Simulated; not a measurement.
A set of 12 reactions (redistribution), with CCSD(T)/CBS values in kJ/mol:

| reaction | ΔE |
| --- | --- |
| `O[SiH]([SiH3])O[SiH3]` + `CO[Si](O)(Cl)Br` → `CO[Si](O)([SiH3])Cl` + `O[SiH](Br)O[SiH3]` | -21.3 |
| `N[SiH](O)[Si](N)(O)O` + `CC1BO1` → `N[SiH2][Si](N)(O)O` + `CC1OB1O` | 2.8 |
| `C[BH][AlH][OH]` + `CO[SiH2]S` → `C[BH][AlH2]` + `OCO[SiH2]S` | 184.9 |
| `C[SiH2]CF` + `Cl[SiH]1BCO1` → `C[SiH](Cl)CF` + `B1CO[SiH2]1` | 3.6 |
| `C#[C][AlH][NH2]` + `O[SiH2]CBr` → `[NH2][AlH][CH2]Br` + `C#C[SiH2]O` | 21.5 |
| `O[SiH](Cl)[SiH2]F` + `N[CH2][GeH2][OH]` → `[OH][GeH2][CH2][SiH](O)Cl` + `N[SiH2]F` | -217.9 |
| `C[S][GaH2]` + `CCN[SiH2]Cl` → `C[S][GaH][Cl]` + `CCN[SiH3]` | -9.6 |
| `[NH2][Ga]([F])[F]` + `N[Si@H](F)N[Si@@H](N)Cl` → `[NH2][Ga]([F])[Cl]` + `N[Si@H](F)N[Si@H](N)F` | -87.4 |
| `CCBO` + `O[SiH]([SiH3])[GeH3]` → `CC[BH][GeH3]` + `O[SiH](O)[SiH3]` | 53.9 |
| `F[SiH](F)[Si](F)(F)F` + `CO[SiH2][S][GeH3]` → `CO[SiH2]S[SiH](F)F` + `F[Si](F)(F)[GeH3]` | -60.6 |
| `[NH2][Ta](=[O])([OH])[OH]` + `NB(O)CO` → `[O]=[Ta]([OH])([OH])[OH]` + `NB(N)CO` | 4.5 |
| `[F][AlH][O][SiH3]` + `C=[CH][Al]([F])[F]` → `[F][Al]([F])[SiH3]` + `C=C[O][AlH][F]` | 179.4 |

Gas-phase electronic energies from the program, PBE0-D4/def2-TZVP geometries. CCSD(T)/CBS adds triple-zeta CCSD(T) − MP2 to the extrapolated MP2 energy (def2 sets, frozen cores). This one scheme is used for every species. DFT in def2-TZVPP. B3LYP here is the variant with VWN-RPA as its local correlation; programs differ in this. def2 core potentials past Kr. For Br, Ga, Ge, Ta outer-core shells are correlated without core-valence functions, which leaves a few kJ/mol of doubt a bond. Scalar relativity is left out up to krypton. One conformer a species, not always the lowest. Close contacts that the SMILES don't draw, and that count in the energies: Br···Al 2.84 Å in `[NH2][AlH][CH2]Br`.

(1) Give the mean, mean absolute and largest difference (level minus CCSD(T)/CBS, kJ/mol) for: PBE0-D4, B3LYP-D4, ωB97X-V, ωB97M-V, PBE, PBE0, SCS-MP2/def2-TZVPP, CCSD/def2-TZVPP, CCSD(T)/def2-TZVPP, HF/def2-QZVPP, MP2/def2-QZVPP, SCS-MP2/def2-QZVPP, MP2/CBS(def2), CCSD/CBS(def2). (An estimate is asked.)

The largest T1 diagnostic in the set is 0.020, for `[O]=[Ta]([OH])([OH])[OH]` (customary mark 0.02).

CCSD(T)/CBS is a level of theory with its own doubt, and the functionals carry their triple-zeta basis error, so these figures describe this set and don't rank the functionals.

Answers

(1) The calculation gave: 
```json
{"level": "PBE0-D4", "mean": "-2.0", "mean absolute": "7.5", "largest": "-28.0"}
{"level": "B3LYP-D4", "mean": "-0.6", "mean absolute": "4.3", "largest": "-11.4"}
{"level": "ωB97X-V", "mean": "-1.2", "mean absolute": "4.2", "largest": "-13.1"}
{"level": "ωB97M-V", "mean": "-1.6", "mean absolute": "2.7", "largest": "-7.1"}
{"level": "PBE", "mean": "-1.1", "mean absolute": "11.2", "largest": "-41.4"}
{"level": "PBE0", "mean": "-1.6", "mean absolute": "7.9", "largest": "-28.8"}
{"level": "SCS-MP2/def2-TZVPP", "mean": "0.9", "mean absolute": "3.2", "largest": "11.1"}
{"level": "CCSD/def2-TZVPP", "mean": "-0.4", "mean absolute": "1.8", "largest": "-5.7"}
{"level": "CCSD(T)/def2-TZVPP", "mean": "-0.6", "mean absolute": "2.1", "largest": "-5.2"}
{"level": "HF/def2-QZVPP", "mean": "0.3", "mean absolute": "6.0", "largest": "16.6"}
{"level": "MP2/def2-QZVPP", "mean": "0.7", "mean absolute": "3.7", "largest": "-13.7"}
{"level": "SCS-MP2/def2-QZVPP", "mean": "1.4", "mean absolute": "3.3", "largest": "13.0"}
{"level": "MP2/CBS(def2)", "mean": "0.8", "mean absolute": "4.2", "largest": "-13.8"}
{"level": "CCSD/CBS(def2)", "mean": "0.2", "mean absolute": "1.1", "largest": "3.1"}
```

Wall-clock times of runs on species here (6 to 15 atoms): PBE0-D4/def2-TZVPP single point (48 runs), 1 to 11 s each on 2 to 4 threads, plus one NVIDIA H100 GPU for 9 of the runs; wB97X-V/def2-TZVPP single point (48 runs), 2.6 to 19 s each on 2 to 4 threads, plus one NVIDIA H100 GPU for 9 of the runs; wB97M-V/def2-TZVPP single point (48 runs), 3.5 to 26 s each on 2 to 4 threads, plus one NVIDIA H100 GPU for 9 of the runs; MP2/def2-QZVPP single point (44 runs), 4 to 50 s each on 2 to 4 threads, plus one NVIDIA H100 GPU for 10 of the runs; PBE0-D4/def2-TZVP relaxation (48 runs), 6 s to 4.5 min each on 2 to 4 threads, plus one NVIDIA H100 GPU for 12 of the runs; PBE0-D4/def2-TZVP vibrational analysis (33 runs), 33 s to 5 min each on 2 to 4 threads, plus one NVIDIA H100 GPU for 3 of the runs. They ran on various AMD EPYC, Arm Neoverse and Intel Xeon processors (where recorded). Some hosts and some GPUs were shared, and the program was a development build.
